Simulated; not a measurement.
Cartesian coordinates (Å):
```xyz
6

B      1.6038     0.0905    -0.0379
B      0.0855     0.0162    -0.0005
C     -1.3090    -0.1641     0.2454
O     -1.2922     0.4189    -0.9067
H      2.7783     0.1333    -0.0262
H     -2.2090    -0.4661     0.7758
```
Charge 0, spin multiplicity 1.

Method: frozen-core CCSD(T)/cc-pVTZ // r2SCAN-D4/def2-TZVP.

- HF energy: -163.13634 Ha
- MP2 correlation energy: -0.57542 Ha

**Question.** Estimate the CCSD correlation energy, the (T) correction, the total energy and the T1 diagnostic.

**Answer.** 
```yaml
CCSD correlation energy: -0.59639 Ha
"(T) correction": -0.03453 Ha
CCSD(T) total energy: -163.76726 Ha
T1 diagnostic: 0.034
```
